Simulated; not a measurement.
Ra V, configuration [Hg] 6p4.

Method: scalar-relativistic Kohn-Sham, BLYP, spin-unpolarised, spherical densities, finite nucleus; Fermi nuclear charge, rms radius 5.7211 fm; computed with a radial shooting solver on a logarithmic mesh with Libxc functionals.

Energy parts (eV):
part                       energy
total                  -679215.11
kinetic                 784411.14
electron-nucleus      -1704370.28
Hartree                 252611.23
exchange-correlation    -11867.19

Orbitals (lengths in bohr, moments of r in powers of bohr):
orbital	occ.	eigenvalue (eV)	<r>
1s	2	-104167.1	0.01457
2s	2	-19176.93	0.06121
2p	6	-16173.85	0.05639
3s	2	-4785.245	0.1579
3p	6	-3941.129	0.1611
3d	10	-3155.876	0.1463
4s	2	-1201.941	0.3440
4p	6	-925.5958	0.3687
4d	10	-629.7475	0.3842
4f	14	-309.9664	0.3876
5s	2	-279.3751	0.7312
5p	6	-196.6853	0.8245
5d	10	-106.0082	0.9907
6s	2	-69.8592	1.622
6p	4	-49.7796	1.942

The highest occupied level is 6p at -49.780 eV. For comparison, the ionisation energy in NIST's Atomic Spectra Database is 53 eV (theoretical). In exact Kohn-Sham theory the highest level is minus the ionisation energy, but local and semilocal functionals leave it too shallow, through self-interaction and a potential that decays too fast; potentials with the right tail come closer.

Beside tabulated values, note that spin-unpolarised runs miss the spin-polarisation part of the exchange energy of open shells, and scalar-relativistic runs lack spin-orbit coupling.

Time and hardware: the run behind this took 0.23 s of wall time on one thread (processor not recorded).
